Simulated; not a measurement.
Born–Oppenheimer molecular dynamics of ClFH₅MgNO (10 atoms, charge 0, multiplicity 1). It starts from a rough guess of a transition structure, not a stationary point.

These are results of UKS LDA/6-31G, not measurements.

| Property | Result |
| --- | --- |
| ensemble | NVE (velocity Verlet) |
| time step | 0.5 fs |
| steps asked | 150 |
| starting velocities drawn for | 300 K |
| seed | 787509 |

Frames 5 fs apart, positions in Å, forces in eV/Å.

Velocities at 10.0 fs (Å/ps):

```
Mg 1.45 12.22 5.60
O -13.44 -2.19 -9.91
Cl 1.76 -2.32 -2.60
H -21.91 -34.39 -10.36
F 2.56 -4.25 5.90
H -27.80 -20.75 22.43
N 9.44 -1.48 -2.50
H 6.88 -25.68 6.04
H -7.62 -0.21 14.99
H -12.34 3.39 3.96
```

```xyz
10
Properties=species:S:1:pos:R:3:forces:R:3 time_fs=10.0 energy_less_start_eV=-0.558 T=839
Mg -0.572 -1.916 0.067 0.38 3.63 0.01
O 0.921 -0.568 1.140 -1.57 -1.27 -2.08
Cl -0.100 -3.473 -1.431 0.05 -0.55 -0.17
H -0.600 0.836 -0.626 -2.41 -1.57 -0.91
F -1.770 -0.115 -0.782 1.29 -1.68 1.00
H 0.636 0.671 0.447 0.59 -1.48 1.32
N 0.193 1.349 -0.247 0.89 2.14 0.16
H 0.828 -0.574 2.096 0.07 -0.05 1.34
H 0.850 1.592 -0.958 1.00 0.27 -1.12
H -0.132 2.204 0.187 -0.29 0.55 0.47
10
Properties=species:S:1:pos:R:3:forces:R:3 time_fs=15.0 energy_less_start_eV=-0.979 T=1247
Mg -0.562 -1.839 0.094 0.49 2.29 -0.87
O 0.841 -0.590 1.089 -1.60 -2.01 1.34
Cl -0.091 -3.486 -1.444 -0.17 0.16 0.49
H -0.774 0.644 -0.693 1.30 1.32 0.46
F -1.749 -0.147 -0.746 0.98 -1.67 0.87
H 0.562 0.494 0.610 0.49 0.92 -1.06
N 0.229 1.350 -0.255 -1.07 -0.43 -0.76
H 0.886 -0.698 2.100 0.23 0.24 -1.31
H 0.941 1.620 -1.006 -1.01 -0.47 1.29
H -0.185 2.196 0.198 0.37 -0.33 -0.46
10
Properties=species:S:1:pos:R:3:forces:R:3 time_fs=20.0 energy_less_start_eV=-1.734 T=1974
Mg -0.548 -1.739 0.112 -0.24 0.93 -1.83
O 0.736 -0.639 1.046 -0.95 -0.98 0.19
Cl -0.083 -3.497 -1.453 -0.25 0.63 0.90
H -0.693 0.708 -0.671 1.15 0.71 0.21
F -1.715 -0.199 -0.699 1.02 -1.33 0.86
H 0.600 0.482 0.577 0.11 0.71 -0.76
N 0.242 1.341 -0.268 -2.66 -1.51 1.27
H 1.021 -0.790 1.962 0.44 0.05 0.32
H 0.940 1.588 -0.920 1.29 0.36 -1.35
H -0.188 2.167 0.150 0.09 0.42 0.20
10
Properties=species:S:1:pos:R:3:forces:R:3 time_fs=25.0 energy_less_start_eV=-1.678 T=1919
Mg -0.538 -1.631 0.111 -1.90 -1.59 -2.97
O 0.623 -0.703 1.012 2.27 0.95 2.42
Cl -0.077 -3.505 -1.457 -0.25 0.90 1.01
H -0.524 0.828 -0.688 -2.54 -1.92 -1.26
F -1.669 -0.268 -0.642 0.71 -0.50 0.43
H 0.665 0.607 0.407 -0.25 -1.11 1.29
N 0.236 1.325 -0.270 3.49 3.65 -1.09
H 1.197 -0.858 1.808 -0.39 0.09 -0.75
H 1.030 1.575 -0.952 -1.41 -0.24 0.69
H -0.149 2.197 0.131 0.26 -0.23 0.24
10
Properties=species:S:1:pos:R:3:forces:R:3 time_fs=30.0 energy_less_start_eV=-1.035 T=1300
Mg -0.546 -1.540 0.082 -2.37 -5.64 -3.58
O 0.540 -0.752 1.013 5.06 2.49 3.76
Cl -0.073 -3.506 -1.454 -0.29 1.12 1.03
H -0.709 0.667 -0.831 1.20 1.05 1.83
F -1.615 -0.342 -0.581 -0.97 1.91 -1.18
H 0.645 0.552 0.442 -0.88 0.11 -0.21
N 0.263 1.347 -0.286 -2.17 -1.42 -0.16
H 1.360 -0.914 1.537 -0.65 -0.01 -0.12
H 0.961 1.554 -0.958 1.25 0.55 -1.33
H -0.071 2.207 0.171 -0.17 -0.16 -0.04
10
Properties=species:S:1:pos:R:3:forces:R:3 time_fs=35.0 energy_less_start_eV=-0.851 T=1121
Mg -0.573 -1.504 0.020 1.20 -8.38 -1.30
O 0.523 -0.766 1.062 2.32 2.36 1.75
Cl -0.071 -3.500 -1.444 -0.25 1.15 0.96
H -0.651 0.733 -0.628 0.60 1.23 -0.33
F -1.576 -0.390 -0.534 -3.94 4.89 -2.27
H 0.487 0.483 0.481 1.05 0.24 -0.11
N 0.267 1.354 -0.317 -0.53 -0.77 -0.44
H 1.427 -0.979 1.304 0.73 -0.18 0.67
H 0.980 1.595 -1.082 -1.18 -0.65 1.30
H -0.027 2.193 0.203 0.00 0.11 -0.23
10
Properties=species:S:1:pos:R:3:forces:R:3 time_fs=40.0 energy_less_start_eV=-1.246 T=1501
Mg -0.590 -1.547 -0.056 3.02 -6.36 0.45
O 0.550 -0.747 1.140 2.35 0.70 -0.27
Cl -0.070 -3.486 -1.427 -0.16 0.91 0.74
H -0.652 0.934 -0.528 -1.20 -0.96 -1.33
F -1.582 -0.380 -0.514 -3.91 4.82 -1.78
H 0.530 0.456 0.492 0.65 -0.12 -0.08
N 0.267 1.355 -0.340 -1.27 0.21 3.80
H 1.522 -1.060 1.163 -1.39 0.43 0.39
H 0.877 1.539 -1.079 1.40 0.16 -1.90
H 0.032 2.205 0.194 0.52 0.21 -0.01
10
Properties=species:S:1:pos:R:3:forces:R:3 time_fs=45.0 energy_less_start_eV=-1.597 T=1845
Mg -0.580 -1.650 -0.129 1.06 -0.75 0.94
O 0.603 -0.714 1.214 -1.02 0.67 -1.78
Cl -0.071 -3.467 -1.406 0.02 0.15 0.18
H -0.851 0.935 -0.676 2.46 0.06 1.42
F -1.636 -0.312 -0.516 -1.07 1.50 -0.73
H 0.696 0.418 0.486 -1.27 0.27 -0.21
N 0.259 1.360 -0.326 -0.56 -0.93 -1.95
H 1.481 -1.099 1.139 1.43 -0.69 0.52
H 0.873 1.465 -1.224 -1.10 -0.04 1.82
H 0.183 2.265 0.175 0.05 -0.23 -0.20
10
Properties=species:S:1:pos:R:3:forces:R:3 time_fs=50.0 energy_less_start_eV=-1.314 T=1571
Mg -0.560 -1.762 -0.191 -0.75 3.41 1.99
O 0.653 -0.675 1.262 0.58 -1.27 -2.22
Cl -0.071 -3.447 -1.383 0.48 -1.44 -0.95
H -0.619 0.940 -0.561 -4.12 -1.06 -0.12
F -1.704 -0.225 -0.528 0.85 -1.11 -0.04
H 0.628 0.429 0.443 -0.01 0.04 0.37
N 0.239 1.351 -0.325 3.34 0.66 2.39
H 1.548 -1.193 1.240 -1.21 1.04 0.29
H 0.758 1.389 -1.157 1.64 -0.03 -1.96
H 0.339 2.272 0.122 -0.79 -0.23 0.25
10
Properties=species:S:1:pos:R:3:forces:R:3 time_fs=55.0 energy_less_start_eV=-0.681 T=959
Mg -0.546 -1.841 -0.234 -1.07 5.82 3.46
O 0.702 -0.650 1.277 -2.94 -0.30 -2.23
Cl -0.068 -3.437 -1.368 0.93 -3.17 -2.22
H -0.877 0.848 -0.389 1.25 0.66 -0.54
F -1.763 -0.149 -0.541 1.16 -1.33 0.29
H 0.549 0.465 0.463 0.94 0.30 -0.06
N 0.254 1.339 -0.311 -0.56 -1.70 -0.71
H 1.507 -1.145 1.412 1.56 -0.49 0.33
H 0.807 1.300 -1.239 -1.10 0.02 1.65
H 0.347 2.260 0.122 -0.16 0.20 0.03
10
Properties=species:S:1:pos:R:3:forces:R:3 time_fs=60.0 energy_less_start_eV=-0.246 T=538
Mg -0.542 -1.864 -0.243 -0.75 6.28 3.85
O 0.723 -0.638 1.262 0.14 -1.88 -1.05
Cl -0.058 -3.447 -1.366 0.97 -3.48 -2.46
H -1.019 0.835 -0.340 1.87 -0.05 -0.49
F -1.808 -0.089 -0.550 0.98 -1.22 0.37
H 0.655 0.555 0.479 -0.04 -0.18 -0.15
N 0.266 1.308 -0.294 -2.58 -0.35 2.73
H 1.586 -1.075 1.618 -1.48 0.78 -0.65
H 0.736 1.208 -1.155 0.78 0.14 -1.73
H 0.300 2.254 0.115 0.10 -0.05 -0.42
10
Properties=species:S:1:pos:R:3:forces:R:3 time_fs=65.0 energy_less_start_eV=-0.889 T=1157
Mg -0.545 -1.827 -0.215 -0.53 4.85 2.71
O 0.735 -0.648 1.225 -1.89 -0.24 -2.33
Cl -0.043 -3.480 -1.381 0.53 -1.95 -1.37
H -0.753 0.834 -0.390 -0.60 -0.13 0.32
F -1.839 -0.046 -0.555 1.32 -1.91 0.23
H 0.768 0.592 0.479 -0.55 -0.92 0.54
N 0.245 1.267 -0.252 1.55 0.75 -2.12
H 1.493 -0.909 1.749 0.88 -0.67 0.64
H 0.715 1.168 -1.214 -0.50 0.37 1.39
H 0.267 2.260 0.030 -0.21 -0.15 -0.02
```

Of the whole run (75 fs, mean temperature of the second half 1345 K): The conserved energy stayed within 0.53 meV per atom of its start (net change -0.055 meV per atom), so the integration is sound. The system heated up, since it started high on the potential surface and ran downhill. A run of 0.075 ps of so small a system gives no equilibrium averages. The orbitals stay closed-shell, which can raise the energy where a bond breaks towards radicals; this wasn't checked here. Limits of this set-up: no polarisation functions.

Time of the run: 8.8 min on 1 thread of Intel(R) Xeon(R) Platinum 8488C (Sapphire Rapids), with other jobs on the host, peak memory 0.14 GiB.
